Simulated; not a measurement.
The same substitution along the group F, Cl, Br.

Program: an electronic-structure code. Geometries: PBE0-D4/def2-TZVP. ΔE: electronic, gas phase. CBS: MP2 limit from def2 TZ/QZ plus the TZ coupled-cluster correction, frozen cores. This one scheme is used for every species. Functionals use def2-TZVPP. For Br, Se outer-core shells are correlated without core-valence functions, which leaves a few kJ/mol of doubt a bond. Scalar relativity is left out up to krypton. Each species was taken in one conformer, which may not be the lowest.

```tsv
reaction	CCSD(T)/CBS(def2) (kJ/mol)
`[F][AlH][CH2][SiH3]` + H₂Se → `[SiH3]C[SeH]` + `[F][AlH2]`	65
`[SiH3][CH2][AlH][Cl]` + H₂Se → `[SiH3]C[SeH]` + `[AlH2][Cl]`	66
`[SiH3][CH2][AlH][Br]` + H₂Se → `[SiH3]C[SeH]` + `[AlH2][Br]`	?
```

Fill in the missing values. (Best estimate.)

The program gave: `[SiH3][CH2][AlH][Br]` + H₂Se → `[SiH3]C[SeH]` + `[AlH2][Br]`: +66.9 kJ/mol.

Largest T1 diagnostic: 0.012, for `[F][AlH2]`.

Wall-clock times of runs on species here: CCSD(T)/def2-TZVPP single point (8 runs), 0.6 s to 6.2 min each. They ran on 2 to 4 threads of various AMD EPYC, Arm Neoverse and Intel Xeon processors. Shared hosts; development build.
